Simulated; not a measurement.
All-electron atom: Es2+ in [Rn] 5f10.75 7s0.25 (fractional occupations, a model configuration).

Method: Dirac Kohn-Sham, AM05, spin-unpolarised, spherical densities, finite nucleus; open shells are shared between the two j in proportion to 2j + 1; Fermi nuclear charge, rms radius 5.85 fm (estimated from 0.836 A^(1/3) + 0.57 fm); computed with a radial shooting solver on a logarithmic mesh with Libxc functionals.

Energy parts (eV):
total: -923914.96
kinetic: 1180370.73
electron-nucleus: -2429451.12
Hartree: 339692.22
exchange-correlation: -14526.79

Orbitals (lengths in bohr, moments of r in powers of bohr; r(90%) holds 90 % of the orbital's charge):
orbital	occ.	eigenvalue (eV)	<1/r>	r(90%)
1s1/2	2	-138510.2	140.4	0.0228
2s1/2	2	-26632.77	36.16	0.0802
2p1/2	2	-25790.56	36.22	0.0689
2p3/2	4	-20248.11	24.82	0.0838
3s1/2	2	-6887.685	13.03	0.195
3p1/2	2	-6493.419	12.97	0.187
3p3/2	4	-5192.106	9.936	0.214
3d3/2	4	-4567.660	9.843	0.191
3d5/2	6	-4315.440	9.282	0.198
4s1/2	2	-1837.168	5.596	0.407
4p1/2	2	-1653.682	5.494	0.408
4p3/2	4	-1301.811	4.452	0.461
4d3/2	4	-1010.639	4.281	0.463
4d5/2	6	-947.7859	4.083	0.479
4f5/2	6	-563.7414	3.843	0.473
4f7/2	8	-546.3917	3.769	0.480
5s1/2	2	-432.1851	2.540	0.816
5p1/2	2	-356.5809	2.430	0.847
5p3/2	4	-265.8342	2.030	0.963
5d3/2	4	-154.8874	1.811	1.08
5d5/2	6	-141.4312	1.731	1.12
6s1/2	2	-73.5824	1.055	1.82
6p1/2	2	-51.1177	0.9366	2.05
6p3/2	4	-37.0061	0.7645	2.44
5f5/2	4.60714	-21.3303	1.204	1.79
5f7/2	6.14286	-19.5047	1.166	1.87
7s1/2	0.25	-15.8403	0.3894	4.64
6d3/2	0	-14.1592	0.5005	3.86
6d5/2	0	-13.3197	0.4724	4.07
7p1/2	0	-11.5164	0.3231	5.58
7p3/2	0	-9.8492	0.2798	6.38

The highest occupied level is 7s1/2 at -15.840 eV. Summed over all electrons, <r^2> = 55.18 bohr^2, which gives a Langevin (diamagnetic) susceptibility term of -43.7 x 10^-6 cm^3/mol. The density falls to 0.001 e/bohr^3 at r = 3.71 bohr. The electron density at the nucleus is 1.117e+07 e/bohr^3.

Run on one thread of a shared host, so times are rough (Arm Neoverse V2): 0.21 s of CPU time, 0.21 s wall, 16 iterations on 2338 mesh points.
